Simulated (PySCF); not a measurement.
Rigid-rotor lines calculated for a species of formula C8H10O2OsSi (commonest isotopes; PBE0-D3(BJ)/def2-SVP geometry optimisation, gas phase, def2 core potentials past Kr in PySCF 2.14.0), labelled J(Ka,Kc):

```csv
transition,MHz
"2(1,2) ← 1(1,1)",2407.4
"2(0,2) ← 1(0,1)",2450.4
"1(1,1) ← 0(0,0)",1486.0
"2(1,1) ← 1(1,0)",2506.3
"1(0,1) ← 0(0,0)",1228.4
```

Find the rotational constants.

1(0,1) ← 0(0,0) is B + C, 2(1,1) ← 1(1,0) is 3B + C and 2(1,2) ← 1(1,1) is B + 3C, so B − C is half the difference of the last two, 49.5 MHz. 1(1,1) ← 0(0,0) is A + C. A = 896.5, B = 638.9, C = 589.5 MHz.

What moments of inertia, asymmetry and inertial defect follow?

I = 505379 MHz·u·Å² over each constant: Ia = 563.70, Ib = 790.97, Ic = 857.33 u·Å²; κ = (2B − A − C)/(A − C) = -0.678 (asymmetric top); Δ = Ic − Ia − Ib = -497.33 u·Å².

Which dipole components do these lines need?

μa and μb (a-type: ΔKa even, ΔKc odd; b-type: both odd). The calculation gives |μa| = 4.87 D, |μb| = 0.90 D, |μc| = 0.44 D.

Predict further lines from these constants: 3(3,0) ← 2(2,1); 4(2,3) ← 3(1,3); 4(0,4) ← 3(0,3); 4(2,2) ← 3(1,2); 4(2,2) ← 3(3,1); 3(2,1) ← 3(1,2); 1(1,0) ← 1(0,1); 4(3,1) ← 3(2,1); 3(3,1) ← 2(2,1); 2(2,0) ← 1(1,1); 4(2,2) ← 3(2,1); 3(2,2) ← 3(1,3); 3(2,2) ← 2(1,2); 3(2,2) ← 3(1,2); 2(2,0) ← 2(1,1).

```
     transition   MHz  type  branch
1(1,0) ← 1(0,1)   307     b       Q
3(2,2) ← 3(1,2)   703     c       Q
3(2,1) ← 3(1,2)   735     b       Q
2(2,0) ← 2(1,1)   779     b       Q
3(2,2) ← 3(1,3)   999     b       Q
2(2,0) ← 1(1,1)  3335     b       R
4(2,2) ← 3(3,1)  3584     b       R
3(2,2) ← 2(1,2)  4606     c       R
4(0,4) ← 3(0,3)  4855     a       R
4(2,2) ← 3(2,1)  4968     a       R
3(3,1) ← 2(2,1)  5101     c       R
3(3,0) ← 2(2,1)  5101     b       R
4(2,2) ← 3(1,2)  5702     c       R
4(2,3) ← 3(1,3)  5908     c       R
4(3,1) ← 3(2,1)  6313     c       R
```

Which structure gave them?

Os(C5H4Me)(CO)2(SiH3) (`C[c-]12->[Os+]345([SiH3])(<-[C-]#[O+])(<-[C-]#[O+])<-[cH]([cH]->3[cH]->41)[cH]->52`), point group C1. Three constants can't fix a structure by themselves; this is the one that was computed:
```xyz
22
C8H10O2OsSi angstrom
Os    -0.249    0.133   -0.643
C      0.611    0.627    1.436
C      1.787    1.505    1.707
C     -0.756    1.024    1.406
C     -1.569   -0.142    1.201
C     -0.700   -1.264    1.110
C      0.642   -0.798    1.238
H      2.681    1.152    1.174
H      2.019    1.511    2.784
H      1.589    2.540    1.396
H     -1.120    2.042    1.535
H     -2.656   -0.169    1.151
H     -1.007   -2.299    0.962
H      1.536   -1.420    1.227
C      1.246    0.462   -1.723
O      2.200    0.660   -2.336
C     -1.334    1.132   -1.803
O     -2.021    1.763   -2.476
Si    -0.685   -1.770   -2.086
H     -2.060   -2.333   -1.854
H      0.269   -2.898   -1.803
H     -0.588   -1.502   -3.559
```

The values belong to one conformer (point group C1). Stationary, but not proved a minimum. Constants of a rigid frame at the computed geometry: no zero-point averaging, no centrifugal distortion. A rigid rotor knows nothing of internal rotation, which can split or shift real lines.

Timing: the PBE0-D3(BJ)/def2-SVP geometry optimisation behind this (22 atoms in its input) took 11 min of wall time on 2 threads of AMD EPYC 7R43, with a peak memory of 1.8 GiB. The host was shared, so the time is rough.
